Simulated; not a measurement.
All-electron atom: Fm2+ in [Rn] 5f12.

Calculated with a radial shooting solver on a logarithmic mesh with Libxc functionals: scalar-relativistic Kohn-Sham, XLYP, spin-polarised, spherical densities, finite nucleus; open shells are filled with parallel spins first (spin-orbit coupling, left out, can overturn this in heavy ions); Fermi nuclear charge, rms radius 5.89 fm (estimated from 0.836 A^(1/3) + 0.57 fm).

Energy parts (eV):
| part | energy |
|---|---|
| total | -944098.37 |
| kinetic | 1153535.40 |
| electron-nucleus | -2428469.12 |
| Hartree | 345881.95 |
| exchange-correlation | -15046.60 |

Orbitals (lengths in bohr, moments of r in powers of bohr):
orbital,occ.,eigenvalue (eV),<r^2>
1s up,1,-142592.8,0.0002049
1s down,1,-142592.8,0.0002049
2s up,1,-27566.54,0.003026
2s down,1,-27566.54,0.003026
2p up,3,-22163.81,0.002844
2p down,3,-22163.80,0.002844
3s up,1,-7150.681,0.01943
3s down,1,-7150.398,0.01943
3p up,3,-5678.994,0.02161
3p down,3,-5678.692,0.02161
3d up,5,-4561.775,0.01814
3d down,5,-4561.536,0.01814
4s up,1,-1916.229,0.08807
4s down,1,-1916.049,0.08808
4p up,3,-1437.147,0.1054
4p down,3,-1437.000,0.1054
4d up,5,-1011.560,0.1139
4d down,5,-1011.394,0.1139
4f up,7,-581.1532,0.1078
4f down,7,-580.8856,0.1077
5s up,1,-450.8438,0.3592
5s down,1,-450.0045,0.3588
5p up,3,-297.2441,0.4646
5p down,3,-296.1778,0.4640
5d up,5,-151.6693,0.6277
5d down,5,-150.4493,0.6273
5f up,7,-20.1074,1.513
5f down,5,-18.9772,1.557
6s up,1,-74.9719,1.749
6s down,1,-73.9586,1.760
6p up,3,-39.8605,2.872
6p down,3,-39.1690,2.908
6d up,0,-13.3429,8.333
6d down,0,-13.1151,8.556
7s up,0,-16.2129,11.56
7s down,0,-16.0862,11.69

The highest occupied level is 5f down at -18.977 eV. The spin density at the nucleus is -7.11 e/bohr^3 (1s 0.01, 2s -1.44, 3s -10.35, 4s 9.86, 5s -33.82, 6s 28.62). For comparison, the ionisation energy in NIST's Atomic Spectra Database is 23.2 eV (semi-empirical). In exact Kohn-Sham theory the highest level is minus the ionisation energy, but local and semilocal functionals leave it too shallow, through self-interaction and a potential that decays too fast; potentials with the right tail come closer. The electron density at the nucleus is 1.369e+07 e/bohr^3 (large components only). Spin moment in Bohr magnetons: 2.

Run time: the calculation behind this needed 0.41 s of wall time on one thread (processor not recorded).
